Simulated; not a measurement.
Cf, configuration [Rn] 5f9 6d2 7p1 (not the ground configuration). All-electron calculation, scalar-relativistic Kohn-Sham, LDA (Slater exchange, Perdew-Wang correlation), spin-polarised, spherical densities, finite nucleus; open shells are filled with parallel spins first (spin-orbit coupling, left out, can overturn this in heavy ions); Fermi nuclear charge, rms radius 5.84 fm (estimated from 0.836 A^(1/3) + 0.57 fm). Program: a radial shooting solver on a logarithmic mesh with Libxc functionals.

Radial electron density D(r) = 4 pi r^2 rho(r):

```
   r/bohr * D(r) (the largest magnitude, 195, reaches the edge; | marks zero)
0.0005125 |   *
0.0006063 |    *
0.0007172 |     *
0.0008483 |      *
 0.001012 |        *
 0.001197 |          *
 0.001416 |            *
 0.001675 |               *
 0.001981 |                  *
 0.002343 |                     *
 0.002772 |                         *
 0.003279 |                            *
  0.00391 |                                *
 0.004625 |                                   *
 0.005471 |                                      *
 0.006472 |                                       *
 0.007656 |                                        *
 0.009057 |                                       *
  0.01071 |                                      *
  0.01267 |                                    *
  0.01511 |                                   *
  0.01788 |                                   *
  0.02115 |                                      *
  0.02502 |                                            *
  0.02959 |                                                 *
  0.03501 |                                                      *
  0.04141 |                                                      *
  0.04899 |                                                  *
  0.05841 |                                             *
   0.0691 |                                           *
  0.08174 |                                              *
  0.09669 |                                                   *
   0.1144 |                                                     *
   0.1353 |                                               *
   0.1601 |                                     *
   0.1893 |                                 *
   0.2258 |                                    *
   0.2671 |                                       *
   0.3159 |                                  *
   0.3737 |                        *
   0.4421 |                *
    0.523 |             *
   0.6186 |             *
   0.7318 |           *
   0.8727 |        *
    1.032 |     *
    1.221 |    *
    1.445 |   *
    1.709 | *
    2.021 |*
    2.391 |*
    2.829 *
    3.373 *
     3.99 *
     4.72 *
    5.583 *
    6.605 *
    7.813 *
    9.242 *
    10.93 *
    13.04 *
    15.42 *
```

D(r) has 4 maxima, at r = 0.00753, 0.0385, 0.109, 0.263 bohr, and minima at 0.0156, 0.0680, 0.189 bohr, inside which lie 1.82, 10.73, 30.16 electrons.

The run behind this needed 0.34 s on one thread (processor not recorded).
